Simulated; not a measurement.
Results of a calculation; reference values are marked as such.
Problem. These are the eigenvalues of the occupied orbitals of an atom or ion with whole-number occupations (hartree). Code: a radial shooting solver on a logarithmic mesh with Libxc functionals. Model: scalar-relativistic Kohn-Sham, PBE, spin-polarised, spherical densities, finite nucleus; Fermi nuclear charge, rms radius of each element as measured or else 0.836 A^(1/3) + 0.57 fm.

| orbital | eigenvalue |
|---|---|
| 1s up | -5793.613 |
| 1s down | -5793.613 |
| 2s up | -1138.716 |
| 2s down | -1138.714 |
| 2p up | -897.3796 |
| 2p down | -897.3784 |
| 3s up | -298.5887 |
| 3s down | -298.5884 |
| 3p up | -233.3666 |
| 3p down | -233.3664 |
| 3d up | -187.2844 |
| 3d down | -187.2838 |
| 4s up | -81.55003 |
| 4s down | -81.54911 |
| 4p up | -60.36399 |
| 4p down | -60.36308 |
| 4d up | -42.79823 |
| 4d down | -42.79714 |
| 4f up | -25.50130 |
| 4f down | -25.50037 |
| 5s up | -19.49737 |
| 5s down | -19.49547 |
| 5p up | -12.61980 |
| 5p down | -12.61833 |
| 5d up | -6.48336 |
| 5d down | -6.48178 |
| 6s up | -3.09482 |
| 6s down | -3.08042 |
| 6p up | -1.49734 |
| 6p down | -1.46362 |
| 5f up | -0.90065 |
| 5f down | -0.89188 |
| 7s up | -0.46346 |
| 6d up | -0.34028 |

Which element is it, and in what charge state? The configuration may be excited. Open shells, if any, are filled with parallel spins first.

Solution. Z = 104, rutherfordium, charge +1: Rf+ in [Rn] 5f14 6d2 7s1. The list shows which subshells hold electrons but not how many an open one holds; the 1s level, -5793.6 hartree, gives Z - s = 107.6 by -(Z - s)^2/2, which with screening and relativity narrows Z to a few neighbours, and the depths of the outer levels then fix element, charge and occupations together.

The calculation behind this took 0.36 s of wall time on one thread (processor not recorded).
